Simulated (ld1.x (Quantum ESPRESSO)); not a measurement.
## Pseudopotential generation for radium: ultrasoft, Wu–Cohen, scalar-relativistic.

- Element: Ra (Z = 88)
- Generator: ld1.x (Quantum ESPRESSO) 7.5
- Type: ultrasoft
- Functional: Wu–Cohen
- Relativity: scalar-relativistic
- Frozen core: [Xe] 4f14 5d10
- Valence charge: 10
- Reference configuration: 6s2 6p6 6d0 7s2 7p0
- Partial waves: 6s (bound): rcut 2.25, rcutus 2.55 bohr; 7s (bound): rcut 2.25, rcutus 2.55 bohr; 6p (bound): rcut 2.70, rcutus 3.35 bohr; 7p (bound, empty): rcut 2.70, rcutus 3.35 bohr; 6d (bound, empty): rcut 3.25, rcutus 4.00 bohr; 6d channel at 0.85 Ry: rcut 3.25, rcutus 4.00 bohr
- Local potential: all-electron potential smoothed inside 1.95 bohr (lloc = -1)
- Core correction: none
- Augmentation charge: built from norm-conserving waves at rcut, not smoothed further

Poles of the logarithmic derivatives, all-electron (AE) and pseudo (PS). p: poles at -1.2, 1.4 (AE) and -2.2, -1.3, 2.8 (PS) Ry. d: poles at 0.3, 2.9 (AE) and -1.6, 0.2, 0.6 (PS) Ry. Test radius 4.33 bohr.

- Configuration tests: test run stopped at test 2 of 7 (negative rho)
- Lowest eigenvalue of the overlap operator: -0.79 (d channel); it is negative, so in a basis up to 400 Ry S is not positive definite and the file is unfit for use

The ghost test of this file was not conclusive. Its overlap operator is not positive definite in a basis up to 400 Ry (lowest eigenvalue s -0.0036, p -0.25, d -0.79), so the file is unfit for use: the generalised eigenproblem breaks down once the basis is large enough, and its test numbers describe a broken file. The potential misses its own reference levels by up to 2.0 eV, so it is not fit for use.

Time and hardware: the run behind this took 1.6 s (wall time) on one thread (processor not recorded).
